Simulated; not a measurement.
The numbers below are computed, except where a source is named.
Polarisability of neutral seaborgium, [Rn] 5f14 6d4 7s2, at imaginary frequency. Level of theory: scalar-relativistic Kohn-Sham, LDA (Slater exchange, VWN5 correlation), spin-unpolarised, spherical densities, finite nucleus; Fermi nuclear charge, rms radius 5.97 fm (estimated from 0.836 A^(1/3) + 0.57 fm) (a radial shooting solver on a logarithmic mesh with Libxc functionals). Response by self-consistent Sternheimer equations with the Hartree and adiabatic LDA kernel, the relativistic mass of each level held fixed and spin-orbit coupling left out.

w (hartree)  alpha1(iw) (bohr^3)
0.00266                    64.37
0.0143                     63.99
0.0360                     62.05
0.0697                     57.11
0.118                      49.15
0.186                      39.47
0.280                      29.53
0.413                      20.69
0.605                      13.74
0.892                      8.721
1.35                       5.275
2.12                       2.975
3.59                       1.485
6.94                      0.5800
17.5                      0.1308

Static values: alpha1 = 64.38 bohr^3 (9.541 angstrom^3; uncoupled 136.2). C6 = 823.2, triple-dipole C9 = 35430 atomic units. One-pole (London) frequency 4 C6 / (3 alpha1^2) = 0.265 hartree, against 0.143 for minus the highest occupied eigenvalue. Recommended static value: 40 bohr^3 (Schwerdtfeger and Nagle, 2023 table).

Beside tabulated values, note that spin-unpolarised runs miss the spin-polarisation part of the exchange energy of open shells.

Cost: the run behind this took 1.1 s of wall time on one thread (processor not recorded).
